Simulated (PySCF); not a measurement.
Isomers C$_{6}$H$_{6}$F$_{2}$:

A. SMILES C1(F)=C[C@](C=C)(F)C1
B. `FC1=C(F)CC=CC1`
C. SMILES C=C/C(F)=C/C=C/F
D. `InChI=1S/C6H6F2/c7-5-1-2-6(8,3-5)4-5/h1-2H,3-4H2/t5-,6+`

Spectrum 1. ¹³C{¹H} NMR (computed): δ 149.4 (C), 130.2 (CH), 33.3 (CH2).

Spectrum 2. ¹³C{¹H} NMR (computed): δ 167.4 (C), 162.9 (CH), 136.2 (CH), 123.1 (CH2), 114.5 (CH), 112.0 (CH).

Spectrum 3. ¹³C{¹H} NMR (computed): δ 149.2 (CH, m), 91.0 (C, m), 79.2 (CH2, t, J = 16.8 Hz).

Spectrum 4. ¹³C{¹H} NMR (computed): δ 170.2 (C), 145.7 (CH), 122.2 (CH2), 118.6 (CH), 90.0 (C), 51.0 (CH2).

Computational details: geometry from GFN2-xTB, NMR shieldings at PBE0/pcSseg-1/GIAO, couplings computed with B3LYP/pcJ-1 (spin–dipole term left out of most H,H and C,H couplings), in PySCF 2.14 (no relativistic terms, one computed conformer, no solvent, one averaged value for each set of equivalent atoms).

Referencing at the same level of theory: ¹³C against TMS. Splittings of carbon signals by F and P are missing where no couplings were computed. One-bond C–F couplings are unscaled and too large by tens of Hz. Shifts are as computed. Against solution values, carbons near 30 ppm lie about +3 ppm off and those near 130 ppm about +5 ppm. Of 1309 compounds with measured shifts, 239 miss one by over three times the rms of a fit or turn the order of signals round; such compounds aren't used in these exercises.

Which spectrum belongs to which compound?

## Answers

1–B, 2–C, 3–D, 4–A.

- Spectrum 1 (B): 3 ¹³C signals; δC 149.4 is a fully substituted alkene carbon; δC 130.2 is an alkene CH.
- Spectrum 2 (C): 6 ¹³C signals; δC 162.9 is an alkene CH; δC 136.2 is an alkene CH.
- Spectrum 3 (D): 3 ¹³C signals; δC 149.2 is an alkene CH; δC 91.0 is an allylic fully substituted sp3 carbon bonded to F.
- Spectrum 4 (A): 6 ¹³C signals; δC 145.7 is an alkene CH; δC 122.2 is a terminal =CH2 carbon.

Wall-clock times with 14 atoms in the input: PBE0/pcSseg-1 NMR shielding (4 runs), 16 to 26 s each; B3LYP/pcJ-1 indirect spin-spin coupling, 61 s. They ran on one thread of Arm Neoverse V1 or Arm Neoverse V2. This isn't a like-for-like benchmark. The hosts were shared, so the times are rough.
